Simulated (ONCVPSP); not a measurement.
Building the ONCV potential for polonium (PBE, fully relativistic).

ONCVPSP 4.0.1 input, shortened (lines: element, Z, core and valence counts, functional; n l f; lmax; l rc ep ncon nbas qcut; lloc lpopt rc5 dvloc0; l nproj debl; icmod fcfact rcfact), PBE, fully relativistic:

```
  Po 84.00   13    2        4      upf
    1    0    2.00
    2    0    2.00
    2    1    6.00
    3    0    2.00
    3    1    6.00
    3    2   10.00
    4    0    2.00
    4    1    6.00
    4    2   10.00
    4    3   14.00
    5    0    2.00
    5    1    6.00
    5    2   10.00
    6    0    2.00
    6    1    2.00
    2
    0    1.75    0.00    4    8    4.40
    1    2.25    0.00    4    8    3.40
    2    2.35    0.18    4    8    4.70
    4    5    1.50    0.00
    0    1    2.30
    1    1    1.50
    2    2    0.70
    0    0.00    0.00
```

Open shells are filled in proportion to 2j + 1.

All-electron outer shells of the reference configuration (PBE, scalar-relativistic, ld1.x):

```tsv
shell	level (eV)	outermost node (bohr)	outermost maximum (bohr)
5p	-124.54	0.47	0.83
5d	-51.47	0.50	0.99
6s	-33.97	0.95	1.77
6p	-21.16	1.10	2.16
```

(1) Does the generator finish with these settings?

Results:

(1) No. ONCVPSP 4.0.1 stopped with "ERROR pspot: first pseudo wave function has node, program will stop": the optimised pseudo-wave of the first projector has a node, so the radial equation cannot be inverted for a potential. It happened in the s channel.

Timing: the ONCVPSP run behind this lasted 0.23 s of wall time on one thread (processor not recorded).
